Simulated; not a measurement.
A geometry optimisation was started from the structure below. C2H8Ga2 (intended: SMILES C[CH]([GaH2])[GaH2]), every atom displaced at random, sigma 0.45 A.

```xyz
12

C     -2.1881    -0.8423     1.1822
C     -0.3654     0.0530    -1.0707
Ga     1.4461    -0.9680    -0.7107
Ga     0.2707     1.7074    -1.2248
H     -1.3313    -1.9587     1.3793
H     -2.5929    -0.3359     0.0713
H     -1.7070     0.3834     0.6250
H     -1.1918    -1.0892    -1.3012
H      3.8115    -0.0754    -1.1198
H      1.7692    -0.4242     1.8923
H      1.6995     1.6767    -0.8707
H      0.3795     1.8733     1.1478
```
Charge 0, spin multiplicity 1.

Question: What does the optimisation end at, by PBE0/def2-TZVP, restricted?

Answer: After 28 energy evaluations the energy has fallen by 453.6 kcal/mol and the intended bonds are there. Against the start: Newly counted as bonds: C1–C2 (3.03 → 1.53 Å), C1–H5 (1.42 → 1.09 Å), C1–H6 (1.29 → 1.09 Å), C1–H7 (1.43 → 1.09 Å), C2–H8 (1.43 → 1.10 Å), Ga3–H9 (2.56 → 1.57 Å), Ga3–H10 (2.68 → 1.57 Å), Ga4–H12 (2.38 → 1.57 Å). The end point (Cs): minimum.

Final geometry:
```xyz
12

C     -1.3115    -0.5604     0.5387
C     -0.1356    -0.1701    -0.3618
Ga     1.5833    -0.9902     0.1408
Ga     0.0984     1.7711    -0.6006
H     -1.4513    -1.6444     0.5990
H     -2.2609    -0.1382     0.1948
H     -1.1623    -0.2057     1.5617
H     -0.2664    -0.5187    -1.3986
H      2.7849    -1.0052    -0.8737
H      1.7434    -1.6258     1.5726
H      0.9966     2.3273    -1.7655
H     -0.6185     2.7605     0.3927
```

Another start of this set ends 20.8 kcal/mol lower at this level (bonds 1 C–C, 1 C–Ga, 5 C–H, 1 Ga–Ga, 3 Ga–H; Cs). The multiplicity was held at 1; other spin states were not compared, and one may lie lower. Bonds are judged by distance (1.2 times the sum of covalent radii, 1.32 for bridging hydrogen, 1.5 where pieces are held stiffly; atoms across a flat four-ring of two O, N, S or halogen bridges, and doubly bridged s-block atoms, are not joined).
